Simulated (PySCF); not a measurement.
Some computed properties have been withheld. Give your best values.

Compound: Ti(C5H4Me)Me3, C₉H₁₆Ti (singlet state).
SMILES: `C[c-]12->[Ti+]345([CH3])([CH3])([CH3])<-[cH]([cH]->3[cH]->41)[cH]->52`

```tsv
property	level	value
point group	PBE0-D3(BJ)/def2-SVP	?
rotational constants A, B, C	PBE0-D3(BJ)/def2-SVP	?
dipole moment	PBE0/def2-SVPD	1.32 D
HOMO energy	PBE0/def2-SVPD	?
LUMO energy	PBE0/def2-SVPD	?
lowest singlet excitation	TDDFT PBE0/def2-SVPD	3.76 eV (330 nm, f = 0.000)
strongest line among the 15 lowest singlet transitions	TDDFT PBE0/def2-SVPD	S10 at 4.46 eV (278 nm, f = 0.037)
lowest triplet excitation (Tamm–Dancoff)	TDA PBE0/def2-SVPD	3.44 eV
static isotropic polarisability	PBE0/def2-SVPD	141.9 au
electronic spatial extent ⟨r²⟩ about the centre of nuclear charge	PBE0/def2-SVPD	1644 bohr²
13C chemical shifts (computed TMS as zero) by class	GIAO B3LYP/pcSseg-1 (pcSseg-2 on Ti)	136.5 (1 C), 119.0 (2 C), 114.4 (2 C), 59.1 (3 C), 18.0 (1 C) ppm
1H chemical shifts (computed TMS as zero) by class	GIAO B3LYP/pcSseg-1 (pcSseg-2 on Ti)	5.94 (2 H), 5.79 (2 H), 2.03 (3 H), 1.20 (9 H) ppm
```

Gas-phase values; electronic properties from PySCF, density fitting. Geometry: PBE0-D3(BJ)/def2-SVP; no solvent or vibrations. NMR classes are plain means over equivalent atoms (diastereotopic ones count apart unless rotation or inversion swaps them), as if these changed places fast; in this geometry the members of some classes differ.

**Question.** What is the point group?

**Answer.** C1.

**Question.** Give the HOMO energy.

**Answer.** -7.02 eV.

**Question.** What are the rotational constants A, B, C?

**Answer.** 1.414, 1.067, 0.943 GHz.

**Question.** Give the LUMO energy.

**Answer.** -1.24 eV.

In wavenumbers S1 is 30300 cm⁻¹ (1 eV = 8065.54 cm⁻¹). The polarisability is 21.03 Å³ as a volume (1 au = 0.148185 Å³), or 1.54 au for each of the 92 electrons. The vertical singlet–triplet gap S1 − T1 is 0.32 eV (TDDFT singlet less Tamm–Dancoff triplet). In atomic units the dipole is 0.52 e·bohr (1 au = 2.5417 D).

Wall-clock times with 26 atoms in the input: B3LYP/pcSseg-1 Ti:pcSseg-2 NMR shielding, 2 min; TDDFT PBE0/def2-SVPD, 3.9 min; PBE0-D3(BJ)/def2-SVP geometry optimisation, 11 min. They ran on 2 threads of AMD EPYC 7571. The times give a sense of scale, and aren't a controlled comparison. The hosts were shared, so the times are rough.
